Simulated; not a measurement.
Stretching the B1–H2 bond in BH6N (SMILES B.N) (multiplicity 1 held, fragments rigid). Energies count from the point at 1.208 Å.
Geometry at that point (charge 0, multiplicity 1):
```xyz
8

B      0.241     0.716     0.541
H      1.061     0.267     1.307
H      0.690     1.543    -0.217
H     -0.785     1.060     1.079
N     -0.189    -0.561    -0.424
H     -0.582    -1.318     0.128
H      0.617    -0.925    -0.925
H     -0.883    -0.280    -1.110
```

Signs of static correlation in cc-pVTZ, with CASSCF(2,2), from runs.

```json
[
 {"R (Å)": "0.967", "T1 of restricted CCSD": "0.008", "⟨S²⟩ of UHF": "0.000", "largest double amplitude of restricted CCSD": "0.028", "weight of the CASSCF reference in MRCISD": "0.904", "CASSCF natural occupations": "1.99 0.01"},
 {"R (Å)": "1.087", "T1 of restricted CCSD": "0.008", "⟨S²⟩ of UHF": "0.000", "largest double amplitude of restricted CCSD": "0.028", "weight of the CASSCF reference in MRCISD": "0.904", "CASSCF natural occupations": "1.99 0.01"},
 {"R (Å)": "1.208", "T1 of restricted CCSD": "0.008", "⟨S²⟩ of UHF": "0.000", "largest double amplitude of restricted CCSD": "0.028", "weight of the CASSCF reference in MRCISD": "0.904", "CASSCF natural occupations": "1.98 0.02"},
 {"R (Å)": "1.329", "T1 of restricted CCSD": "0.008", "⟨S²⟩ of UHF": "0.000", "largest double amplitude of restricted CCSD": "0.029", "weight of the CASSCF reference in MRCISD": "0.904", "CASSCF natural occupations": "1.98 0.02"},
 {"R (Å)": "1.450", "T1 of restricted CCSD": "0.009", "⟨S²⟩ of UHF": "0.000", "largest double amplitude of restricted CCSD": "0.032", "weight of the CASSCF reference in MRCISD": "0.904", "CASSCF natural occupations": "1.97 0.03"},
 {"R (Å)": "1.631", "T1 of restricted CCSD": "0.010", "⟨S²⟩ of UHF": "0.000", "largest double amplitude of restricted CCSD": "0.060", "weight of the CASSCF reference in MRCISD": "0.904", "CASSCF natural occupations": "1.95 0.05"},
 {"R (Å)": "1.812", "T1 of restricted CCSD": "0.013", "⟨S²⟩ of UHF": "0.000", "largest double amplitude of restricted CCSD": "0.091", "weight of the CASSCF reference in MRCISD": "0.904", "CASSCF natural occupations": "1.93 0.07"},
 {"R (Å)": "2.114", "T1 of restricted CCSD": "0.020", "⟨S²⟩ of UHF": "0.201", "largest double amplitude of restricted CCSD": "0.151", "weight of the CASSCF reference in MRCISD": "0.905", "CASSCF natural occupations": "1.89 0.11"},
 {"R (Å)": "2.416", "T1 of restricted CCSD": "0.031", "⟨S²⟩ of UHF": "?", "largest double amplitude of restricted CCSD": "?", "weight of the CASSCF reference in MRCISD": "0.905", "CASSCF natural occupations": "1.82 0.18"},
 {"R (Å)": "2.779", "T1 of restricted CCSD": "0.049", "⟨S²⟩ of UHF": "0.834", "largest double amplitude of restricted CCSD": "0.300", "weight of the CASSCF reference in MRCISD": "0.905", "CASSCF natural occupations": "1.70 0.30"},
 {"R (Å)": "3.262", "T1 of restricted CCSD": "0.083", "⟨S²⟩ of UHF": "0.951", "largest double amplitude of restricted CCSD": "0.489", "weight of the CASSCF reference in MRCISD": "0.906", "CASSCF natural occupations": "1.48 0.52"},
 {"R (Å)": "3.866", "T1 of restricted CCSD": "0.131", "⟨S²⟩ of UHF": "0.993", "largest double amplitude of restricted CCSD": "0.779", "weight of the CASSCF reference in MRCISD": "0.906", "CASSCF natural occupations": "1.25 0.75"}
]
```

**Question.** Some entries are withheld; supply them.

**Answer.** 
- 2.416, ⟨S²⟩ of UHF: 0.604
- 2.416, largest double amplitude of restricted CCSD: 0.219

Doubts at one or more of the structures used: a restricted determinant that unrestricted orbitals would lower (R-CCSD(T)/cc-pVTZ); other coupled-cluster roots lie near (R-CCSD(T)/cc-pVTZ); T1 above 0.05 (R-CCSD(T)/cc-pVTZ, U-CCSD(T)/cc-pVTZ); a spin-contaminated determinant (U-CCSD(T)/cc-pVTZ).
